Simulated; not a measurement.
Basis sets compared for Si(NMe2)2H2 (C₄H₁₄N₂Si). Total charge 0; singlet. Geometry PBE-D4/def2-SVP. The program on 4 threads of Arm Neoverse V1 on a shared host; times are rough, and most runs start from earlier orbitals.

```xyz
21

C    -1.380   -2.005   -0.129
C    -2.416    0.185   -0.340
C     2.430   -0.227   -0.132
C     1.401    1.964   -0.368
N    -1.396   -0.621    0.299
N     1.376    0.673    0.289
Si   -0.041    0.099    1.149
H    -2.367   -2.495    0.053
H    -0.616   -2.579    0.435
H    -1.155   -2.126   -1.218
H    -2.412    1.216    0.070
H    -2.286    0.263   -1.448
H    -3.434   -0.240   -0.164
H     2.373   -0.495   -1.217
H     2.390   -1.172    0.448
H     3.437    0.225    0.036
H     0.607    2.623    0.038
H     2.378    2.479   -0.207
H     1.250    1.898   -1.475
H     0.470   -0.983    2.059
H    -0.610    1.318    1.821
```

Another isomer (singlet) lies 1.49 eV lower at PBE0-D4/def2-TZVP; other spin states weren't run for this one.

Binding counts from free atoms (C triplet, N quartet, Si triplet, H doublet) in the same basis, without a counterpoise term.

| level | functions | energy (Eh) | HOMO (eV) | LUMO (eV) | binding per atom (eV) | wall time |
| --- | --- | --- | --- | --- | --- | --- |
| PBE-D4/def2-SVP | 172 | -559.0745 | -4.56 | 0.26 | 3.93 | 2.5 s |
| PBE0-D4/def2-SVP | 172 | -559.1469 | -5.86 | 1.11 | 3.87 | 3.5 s |

(1) Estimate the rows for PBE-D4/def2-TZVP (with forces), PBE0-D4/def2-TZVP.

## Answers

(1) 
| level | functions | energy (Eh) | HOMO (eV) | LUMO (eV) | binding per atom (eV) | wall time |
| --- | --- | --- | --- | --- | --- | --- |
| PBE-D4/def2-TZVP (with forces) | 307 | -559.4784 | -4.71 | -0.16 | 3.90 | 6 s |
| PBE0-D4/def2-TZVP | 307 | -559.5427 | -5.97 | 0.65 | 3.85 | 7.5 s |
